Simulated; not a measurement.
# Cost against result

The pair of CO2 (SMILES O=C=O, atoms 1–3) and SiH4 (SMILES [SiH4], atoms 4–8), both closed shells, in one local arrangement (a lower one may exist), relaxed at PBE0-D4/def2-TZVP:

| atom | x (Å) | y (Å) | z (Å) |
| --- | --- | --- | --- |
| O1 | 1.0847 | -0.2220 | -2.8341 |
| C2 | 0.0249 | -0.1081 | -2.3861 |
| O3 | -1.0364 | 0.0054 | -1.9388 |
| Si4 | -0.0196 | 0.0651 | 1.4330 |
| H5 | -1.0742 | 1.1063 | 1.3676 |
| H6 | 1.0265 | 0.3550 | 0.4172 |
| H7 | -0.6098 | -1.2692 | 1.1607 |
| H8 | 0.6040 | 0.0675 | 2.7804 |

Interaction energies are counterpoise-corrected; the time is that of the whole pair.

Computed with an electronic-structure code (basis: as named in each row); correlated methods freeze the cores. B3LYP uses VWN-RPA correlation. Extrapolation: Hartree–Fock as exp(−7.88 √X), correlation as X^−2.97.

Times are rough, for one single point on 4 threads of a shared host (Arm Neoverse V1).

The estimate by CCSD(T) at an estimated basis limit (MP2 extrapolated from triple and quadruple zeta, plus CCSD(T) − MP2 in triple zeta) is -0.044 eV.

```tsv
method	basis	time (s)	interaction energy (eV)	method less estimate
HF	STO-3G	under 1	0.021	0.065
PBE-D4	STO-3G	under 1	-0.022	0.022
SPW92	def2-SVP	under 1	-0.062	-0.018
B3LYP-D4	6-31G	under 1	-0.032	0.012
PBE-D4	def2-SVP	under 1	-0.043	0.001
PBE0-D4	def2-SVP	under 1	-0.040	0.004
CCSD(T)	def2-SVP	1	-0.007	0.037
PBE-D4	def2-TZVPPD	2	-0.046	-0.002
revPBE-D4	def2-TZVPPD	2	-0.025	0.019
BLYP-D4	def2-TZVPPD	2	-0.029	0.015
wB97M-V	def2-SVP	2	-0.040	0.004
PBE0-D4	def2-TZVPPD	2	-0.042	0.002
B3LYP-D4	def2-TZVPPD	2	-0.037	0.007
HSE06-D4	def2-TZVPPD	2	-0.042	0.002
r2SCAN-D4	def2-TZVPPD	3	-0.043	0.001
B2PLYP	def2-TZVPPD	4	-0.009	0.035
wB97X-V	def2-TZVPPD	6	-0.044	0.000
B97M-V	def2-TZVPPD	6	-0.041	0.003
wB97M-V	def2-TZVPPD	7	-0.043	0.001
MP2	def2-QZVPPD	12	-0.041	0.003
CCSD(T)	def2-TZVPPD	79	-0.036	0.008
```

T1 diagnostic: at most 0.019.
